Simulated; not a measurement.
Relaxation of C$_{3}$H$_{9}$AlBF (15 atoms, charge 0, multiplicity 1), to a largest force component of 0.02 eV/Å in at most 40 steps.

All numbers below come from RKS CAM-B3LYP/STO-3G.

```xyz
15
Properties=species:S:1:pos:R:3:forces:R:3
C -1.314 -1.462 -0.425 -1.40 2.50 0.58
B -0.267 -1.540 0.706 0.56 -0.47 0.93
C 0.251 -0.251 1.459 5.68 -3.63 -1.54
F -0.699 0.483 1.987 -5.14 4.02 2.25
Al 1.372 0.902 0.250 1.36 0.57 -0.31
C 0.501 1.885 -1.247 -0.53 -1.03 1.41
H -2.226 -0.883 -0.040 1.22 -0.99 -0.57
H -1.622 -2.415 -0.777 -0.55 -1.16 -0.67
H -0.944 -0.843 -1.259 -0.06 -0.27 -0.02
H 0.099 -2.607 1.074 0.28 0.40 -0.42
H 0.928 -0.585 2.326 -0.32 0.23 -0.94
H 2.954 1.094 0.547 -2.25 -0.33 -0.43
H 0.612 2.988 -1.144 0.15 -0.74 -0.35
H -0.612 1.667 -1.229 1.49 0.28 -0.36
H 0.946 1.515 -2.199 -0.51 0.62 0.45
```

Where does it end, and by what steps?

It converged. The force dipped under the threshold on the way, but the program's further checks kept it going. Limits of this set-up: minimal basis. After 24 steps the energy has fallen by 1.289 eV; H9 moved furthest, 1.12 Å.

```
step  energy less start (eV)  largest force component (eV/Å)  accepted
   0                  0.0000                           5.677       yes
   1                 -0.8855                           1.441       yes
   2                 -1.0710                           0.626       yes
   3                 -1.1358                           0.829       yes
   4                 -1.2031                           0.580       yes
   5                 -1.2408                           0.372       yes
   6                 -1.2549                           0.298       yes
   7                 -1.2713                           0.217       yes
   8                 -1.1930                           1.043        no
   9                 -1.2763                           0.097       yes
  10                 -1.2795                           0.132       yes
  11                 -1.2820                           0.122       yes
  12                 -1.2826                           0.190       yes
  13                 -1.2850                           0.158       yes
  14                 -1.2862                           0.042       yes
  15                 -1.2869                           0.019       yes
  16                 -1.2867                           0.203        no
  17                 -1.2878                           0.031       yes
  18                 -1.2879                           0.119       yes
  19                 -1.2885                           0.047       yes
  20                 -1.2885                           0.041       yes
  21                 -1.2888                           0.014       yes
  22                 -1.2889                           0.025       yes
  23                 -1.2890                           0.018       yes
  24                 -1.2890                           0.014       yes
```

```xyz
15
Properties=species:S:1:pos:R:3
C -1.406 -1.742 -0.301
B -0.133 -1.431 0.573
C 0.036 -0.135 1.352
F -1.100 0.672 1.597
Al 1.308 0.755 0.132
C 0.665 2.127 -1.015
H -2.153 -0.942 -0.277
H -1.883 -2.657 0.075
H -1.146 -1.945 -1.348
H 0.778 -2.168 0.540
H 0.650 -0.235 2.273
H 2.750 0.383 0.226
H 1.141 3.088 -0.794
H -0.416 2.275 -0.936
H 0.888 1.905 -2.064
```

Time of the run: 86 s on 1 thread of Arm Neoverse V1 (shared host), peak memory 0.14 GiB.
